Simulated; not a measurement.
The numbers below are computed, except where a source is named.
Q: Excited configurations of the seaborgium ion Sg3+: one electron is placed in a higher orbital outside [Rn] 5f14 6d2. The ground configuration is [Rn] 5f14 6d3. Code: a radial shooting solver on a logarithmic mesh with Libxc functionals. Model: scalar-relativistic Kohn-Sham, PBE, spin-polarised, spherical densities, point nucleus; open shells are filled with parallel spins first (spin-orbit coupling, left out, can overturn this in heavy ions). Excitation = E - E(ground); binding = E(ion) - E, where the ion is the core of charge +4; n* = 4/sqrt(2 binding) in atomic units, and the quantum defect is n - n*.

outer orbital  excitation (eV)  binding (eV)     n*  quantum defect  eigenvalue (eV)  <r> (bohr)
6f                      20.404        14.988  3.811           2.189          -12.402       3.959
7s                      -0.557        35.950  2.461           4.539          -31.814       2.501
7d                      18.976        16.417  3.641           3.359          -14.380       4.501
7f                      25.605         9.788  4.716           2.284           -8.542       7.132

Estimate the row for 7p.

A: excitation (eV) 9.963; binding (eV) 25.430; n* 2.926; quantum defect 4.074; eigenvalue (eV) -22.293; <r> (bohr) 3.201. The Delta-SCF ionisation energy is 35.393 eV (NIST Atomic Spectra Database: 35.5 eV, semi-empirical). Self-interaction in the functional shifts the binding energies and quantum defects, so they are the method's values and not measured ones. Open shells are spherical and high-spin; term and fine-structure splittings are not resolved. Spin-orbit splitting is averaged out at the scalar-relativistic level. A negative excitation energy means that this level of theory puts the configuration below the NIST ground configuration.

Cost: 7 timed runs behind this took 0.31 to 0.42 s of wall time each (median 0.35 s), on one thread (processor not recorded).
